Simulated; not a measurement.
Harmonic frequencies (cm⁻¹) at PBE0-D4/def2-TZVP from the program: 78, 121, 170, 391, 439, 440, 618, 631, 695, 910, 922, 1100, 1192, 1231, 1258, 1321, 1443, 2695.

Each molecule was computed in one conformer, which needn't be the lowest.

(1) Which molecule is it?
A. `FBOC(F)(F)F`
B. `CB(F)I`
C. `COB(O)Br`
D. `OB(F)O[SiH3]`

Results:

(1) A.

Wall times of runs on species here: PBE0-D4/def2-TZVP vibrational analysis (4 runs), 83 s to 4.2 min each. They ran on 2 to 4 threads of Arm Neoverse V1 or Intel Xeon Platinum 8488C (where recorded). Some shared hosts; development build.
